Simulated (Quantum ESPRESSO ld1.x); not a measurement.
The numbers below are computed, except where a source is named.
Pa38+, configuration [Kr] 4d10 4f7.

Code: ld1.x of Quantum ESPRESSO 7.5. Model: scalar-relativistic Kohn-Sham, LDA (Slater exchange, VWN5 correlation), spin-polarised, spherical densities, point nucleus; open shells are filled with parallel spins first.

Energy parts (eV):
total: -717989.3
kinetic: 844886.2
electron-nucleus: -1738849.3
Hartree: 186622.1
exchange-correlation: -10648.4

Orbitals (lengths in bohr, moments of r in powers of bohr; r(max) is where P^2 peaks; r(90%) holds 90 % of the orbital's charge):
| orbital | occ. | eigenvalue (eV) | <1/r> | r(max) | r(90%) | <r> |
|---|---|---|---|---|---|---|
| 1s up | 1 | -114417 | 120.6 | 0.0083 | 0.0256 | 0.01387 |
| 1s down | 1 | -114417 | 120.6 | 0.0083 | 0.0256 | 0.01387 |
| 2s up | 1 | -22473.5 | 28.39 | 0.049 | 0.0909 | 0.05824 |
| 2s down | 1 | -22472.8 | 28.39 | 0.049 | 0.0909 | 0.05823 |
| 2p up | 3 | -18975.4 | 23.82 | 0.042 | 0.0885 | 0.05413 |
| 2p down | 3 | -18974.8 | 23.82 | 0.042 | 0.0885 | 0.05412 |
| 3s up | 1 | -6710.79 | 10.50 | 0.139 | 0.220 | 0.1499 |
| 3s down | 1 | -6700.32 | 10.51 | 0.139 | 0.220 | 0.1497 |
| 3p up | 3 | -5735.60 | 9.213 | 0.141 | 0.230 | 0.1537 |
| 3p down | 3 | -5724.66 | 9.225 | 0.141 | 0.229 | 0.1535 |
| 3d up | 5 | -4881.99 | 8.559 | 0.116 | 0.216 | 0.1396 |
| 3d down | 5 | -4873.33 | 8.570 | 0.116 | 0.215 | 0.1394 |
| 4s up | 1 | -2658.25 | 4.761 | 0.304 | 0.448 | 0.3150 |
| 4s down | 1 | -2643.74 | 4.751 | 0.304 | 0.449 | 0.3154 |
| 4p up | 3 | -2323.34 | 4.249 | 0.322 | 0.480 | 0.3344 |
| 4p down | 3 | -2309.80 | 4.237 | 0.322 | 0.481 | 0.3350 |
| 4d up | 5 | -1992.24 | 3.908 | 0.322 | 0.496 | 0.3390 |
| 4d down | 5 | -1978.86 | 3.895 | 0.322 | 0.498 | 0.3398 |
| 4f up | 7 | -1659.25 | 3.633 | 0.270 | 0.481 | 0.3198 |
| 4f down | 0 | -1643.84 | 3.623 | 0.272 | 0.484 | 0.3209 |

The highest occupied level is 4f up at -1659.3 eV. Summed over all electrons, <r^2> = 3.594 bohr^2, which gives a Langevin (diamagnetic) susceptibility term of -2.85 x 10^-6 cm^3/mol.

The calculation behind this took 0.87 s of wall time on one thread (processor not recorded).
